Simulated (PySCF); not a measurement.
C2H5Cd (SMILES C[CH2][Cd]), doublet, geometry from GFN2-xTB (such geometries of metal compounds can be far from the true shape) (the spin is typed, not shown lowest) (all electrons, no relativity).

PySCF was given this input:
```python
from pyscf import gto, scf, dft

mol = gto.Mole()
mol.atom = '''
    Cd    0.291313    0.561750    0.382524
    C    -0.061946   -1.607613   -0.755918
    C    -1.465930   -1.472705   -1.311106
    H     0.009582   -2.423998   -0.033186
    H     0.676080   -1.735788   -1.551424
    H    -1.531763   -0.633651   -2.011794
    H    -2.192442   -1.315852   -0.506813
    H    -1.777223   -2.372823   -1.855781
'''
mol.basis = '3-21g'
mol.charge = 0
mol.spin = 1
mol.verbose = 5
mol.build()

mf = dft.UKS(mol)
mf.xc = 'b3lyp5'
mf.kernel()
```

Task: What does this run give for the nuclear repulsion energy, dipole moment?

Result: 
The nuclear repulsion energy comes out as 184.7675 Eh and the dipole moment is 0.69 D.

The dipole moment belongs to the state on which the SCF converged, which isn't shown to be the lowest. The nuclear repulsion energy depends on the geometry alone.
